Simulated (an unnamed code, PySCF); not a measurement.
Input for PySCF:
```python
from pyscf import gto, scf

mol = gto.Mole()
mol.atom = '''
    Si    1.99021143    0.48810223   -0.27569413
    Si    0.02973324   -0.83196335   -0.18771791
    Si   -1.95702212    0.31208490    0.45284327
    H     3.42755488    0.24164392   -0.08415758
    H     2.00307832    1.91755025   -0.60949375
    H     0.09035199   -1.37894484   -1.55796462
    H     0.50634798   -1.92392707    0.68489403
    H    -3.04730110   -0.65603819    0.44410341
    H    -2.15722693    1.38834973   -0.51630882
    H    -1.70372071    0.85623309    1.78689012
'''
mol.basis = 'sto-3g'
mol.charge = 1
mol.verbose = 3
mol.build()

mf = scf.RHF(mol)
mf.kernel()
```

Task: Write the same job for the unnamed code.

Result: Several could match; the one computed here: 
Unnamed-code input:
```yaml
crystal:
  periodic: [false, false, false]
  atoms:
    - {symbol: Si, position_ang: [1.99021143, 0.48810223, -0.27569413]}
    - {symbol: Si, position_ang: [0.02973324, -0.83196335, -0.18771791]}
    - {symbol: Si, position_ang: [-1.95702212, 0.31208490, 0.45284327]}
    - {symbol: H, position_ang: [3.42755488, 0.24164392, -0.08415758]}
    - {symbol: H, position_ang: [2.00307832, 1.91755025, -0.60949375]}
    - {symbol: H, position_ang: [0.09035199, -1.37894484, -1.55796462]}
    - {symbol: H, position_ang: [0.50634798, -1.92392707, 0.68489403]}
    - {symbol: H, position_ang: [-3.04730110, -0.65603819, 0.44410341]}
    - {symbol: H, position_ang: [-2.15722693, 1.38834973, -0.51630882]}
    - {symbol: H, position_ang: [-1.70372071, 0.85623309, 1.78689012]}
basis:
  gaussian:
    orbitals: STO-3G
hamiltonian:
  xc: hf
total_charge: 1
accuracy: high
```

Both were run: PySCF gave -860.694386 Eh and the unnamed code -860.694386 Eh, 0.000 mEh apart.
